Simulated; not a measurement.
# Molecular dynamics of CH$_{4}$BF$_{3}$O

Input file:

```yaml
crystal:
  periodic: [false, false, false]
  atoms:
    - { symbol: B, position_ang: [-0.0793, -1.3601, 0.0313] }
    - { symbol: F, position_ang: [0.9065, -1.1951, -1.3195] }
    - { symbol: F, position_ang: [-0.9956, -2.2523, -0.2062] }
    - { symbol: F, position_ang: [0.6585, -1.3806, 1.106] }
    - { symbol: H, position_ang: [0.2938, -0.1558, -1.2984] }
    - { symbol: O, position_ang: [-0.5618, 0.2479, -0.4461] }
    - { symbol: C, position_ang: [-0.1291, 1.3131, 0.3772] }
    - { symbol: H, position_ang: [-0.7635, 1.3592, 1.2628] }
    - { symbol: H, position_ang: [-0.2389, 2.2336, -0.1962] }
    - { symbol: H, position_ang: [0.9096, 1.1901, 0.6891] }
magnetization:
  spin_polarized: true
basis:
  gaussian: { orbitals: STO-3G }
hamiltonian:
  xc: b3lyp
  dispersion: d4
md:
  timestep: 0.5
  n_steps: 150
  ensemble: nve
  temperature: 100.0
  initial_velocities: maxwell_boltzmann
  seed: 324927
```

Run as:

```bash
$ dft run input.yaml --threads 1 --pin off --max-ram 2048MiB --backend cpu --events-out ev --progress --plain --runs-dir out
```

It starts from a rough guess of a transition structure, not a stationary point.

Output, in part (step lines, the closing report, with atoms numbered from 0):

```
md step     0: t =     0.00 fs  T =   100.0 K  F+E_penalty+E_count = -11811.39125268 eV  E_kin = 0.103408 eV  conserved = -11811.28784468 eV  (23 SCF iters)
md step     1: t =     0.50 fs  T =   106.4 K  F+E_penalty+E_count = -11811.39797741 eV  E_kin = 0.110061 eV  conserved = -11811.28791680 eV  (22 SCF iters)
md step     2: t =     1.00 fs  T =   123.4 K  F+E_penalty+E_count = -11811.41568193 eV  E_kin = 0.127597 eV  conserved = -11811.28808501 eV  (21 SCF iters)
md step     3: t =     1.50 fs  T =   148.4 K  F+E_penalty+E_count = -11811.44172082 eV  E_kin = 0.153425 eV  conserved = -11811.28829575 eV  (22 SCF iters)
md step     4: t =     2.00 fs  T =   178.2 K  F+E_penalty+E_count = -11811.47277324 eV  E_kin = 0.184285 eV  conserved = -11811.28848806 eV  (22 SCF iters)
[... lines left out ...]
Total energy: -11811.52509351 eV, -434.0655410473 hartree
Atom 0 at     0.169170    -1.536619    -0.163336 Å, force    -1.156584    -0.042837    -0.395051 eV/Å
Atom 1 at     0.986071    -1.431737    -1.256991 Å, force    -0.712091    -0.073367     1.061249 eV/Å
Atom 2 at    -1.004947    -2.243145    -0.245588 Å, force     1.323668     0.562726    -0.166181 eV/Å
Atom 3 at     0.617754    -1.238327     1.075074 Å, force     0.231239    -0.160655    -0.525701 eV/Å
Atom 4 at    -0.425767     0.730503    -1.346498 Å, force    -0.550251    -0.736235     0.807161 eV/Å
Atom 5 at    -0.813028     0.354438    -0.437472 Å, force     2.169354     2.610394     0.859041 eV/Å
Atom 6 at    -0.053282     1.382635     0.514406 Å, force     0.257872    -1.069573    -1.385378 eV/Å
Atom 7 at    -0.502134     1.382458     1.523596 Å, force    -0.239857    -0.360378    -0.126049 eV/Å
Atom 8 at    -0.030347     2.451076     0.149928 Å, force    -0.465856    -0.910798    -0.193250 eV/Å
Atom 9 at     1.023092     1.042554     0.592865 Å, force    -0.857493     0.180722     0.064159 eV/Å
Dipole moment:     0.117877     0.571692    -0.082672 e Å
```

The steps, from the saved trajectory:

| time (fs) | T (K) | potential energy less start (eV) | conserved less start (meV/atom) |
| --- | --- | --- | --- |
| 0.0 | 100 | 0.000 | 0.00 |
| 2.5 | 210 | -0.115 | -0.08 |
| 5.0 | 360 | -0.270 | -0.08 |
| 7.5 | 445 | -0.359 | -0.13 |
| 10.0 | 382 | -0.292 | -0.06 |
| 12.5 | 319 | -0.228 | -0.11 |
| 15.0 | 214 | -0.118 | -0.01 |
| 17.5 | 285 | -0.192 | -0.10 |
| 20.0 | 345 | -0.254 | -0.05 |
| 22.5 | 435 | -0.349 | -0.18 |
| 25.0 | 315 | -0.223 | -0.06 |
| 27.5 | 250 | -0.156 | -0.06 |
| 30.0 | 297 | -0.205 | -0.05 |
| 32.5 | 459 | -0.372 | -0.13 |
| 35.0 | 524 | -0.440 | -0.11 |
| 37.5 | 471 | -0.384 | -0.09 |
| 40.0 | 362 | -0.271 | -0.07 |
| 42.5 | 271 | -0.177 | -0.06 |
| 45.0 | 254 | -0.160 | -0.05 |
| 47.5 | 330 | -0.238 | -0.05 |
| 50.0 | 459 | -0.373 | -0.12 |
| 52.5 | 506 | -0.421 | -0.12 |
| 55.0 | 421 | -0.333 | -0.10 |
| 57.5 | 286 | -0.193 | -0.05 |
| 60.0 | 257 | -0.163 | -0.04 |
| 62.5 | 368 | -0.278 | -0.12 |
| 65.0 | 445 | -0.358 | -0.08 |
| 67.5 | 458 | -0.371 | -0.12 |
| 70.0 | 363 | -0.273 | -0.07 |
| 72.5 | 271 | -0.178 | -0.08 |
| 75.0 | 229 | -0.134 | -0.05 |

All steps were run. The conserved energy stayed within 0.19 meV per atom of its start (net change -0.051 meV per atom), so the integration is sound. The system heated up, since it started high on the potential surface and ran downhill. A run of 0.075 ps of so small a system gives no equilibrium averages. The orbitals stay closed-shell, which can raise the energy where a bond breaks towards radicals; this wasn't checked here. Limits of this set-up: minimal basis.

The step under study would form B1–O6, F2–H5 and break B1–F2, H5–O6. These pairs go: B1–O6 1.75 → 2.15 Å, F2–H5 1.21 → 2.58 Å, B1–F2 1.68 → 1.37 Å, H5–O6 1.27 → 1.06 Å. In the last frame they stand as before the step (other bonds may differ from the relaxed reactants and products). It ends as BF3 + CH4O. Pairs count as bonded within 1.25 times the sum of covalent radii (0.12 Å more for H–H).

Last frame:

```xyz
10
Properties=species:S:1:pos:R:3
B 0.169 -1.537 -0.163
F 0.986 -1.432 -1.257
F -1.005 -2.243 -0.246
F 0.618 -1.238 1.075
H -0.426 0.731 -1.347
O -0.813 0.354 -0.438
C -0.053 1.383 0.514
H -0.502 1.383 1.524
H -0.030 2.451 0.150
H 1.023 1.043 0.593
```

The run took 8 min on 1 thread of Arm Neoverse V1, on a shared host, peak memory 0.13 GiB.
